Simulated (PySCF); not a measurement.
Calculation: PBE-D3(BJ)/def2-TZVP // PBE0-D4/def2-TZVP run with PySCF. All species are isolated molecules in the gas phase. One relaxed conformer stands for a flexible species; it need not be the lowest. 

Reference species (SMILES): `N[SiH2][SiH2]N` (neutral, multiplicity 1).

```yaml
HOMO: -5.73 eV
LUMO: -0.97 eV
```

Changed species: `[SiH3]N[SiH2]N`.

Task: Predict the effect on the HOMO and LUMO.

Result: the HOMO falls by 0.26 eV, to -5.99 eV; the LUMO rises by 0.55 eV, to -0.42 eV.
